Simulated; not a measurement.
The gradient vanishes at this geometry of IrH4 (point group Cs).

```xyz
5

Ir    -0.2073     0.0029     0.2942
H      1.2870    -0.0106    -0.3121
H      0.3549     1.5080     0.0933
H     -1.7682     0.0117    -0.1831
H      0.3335    -1.5119     0.1077
```
Charge 0, spin multiplicity 4.

Question: Is this stationary point a minimum or a saddle point for CCSD(T)/def2-TZVP with def2 ECPs, unrestricted, no frozen orbitals as run? Give the evidence from the Hessian.

Answer: Minimum. Modes (cm⁻¹): 336, 360, 682, 872, 901, 1949 (the lowest ones). At this level the state lies 1.67 eV above the end found at multiplicity 2. At this point <S²> of the reference = 3.77. Frozen orbitals beyond the core potentials: 0. Spin–orbit coupling is left out, which matters for heavy atoms.
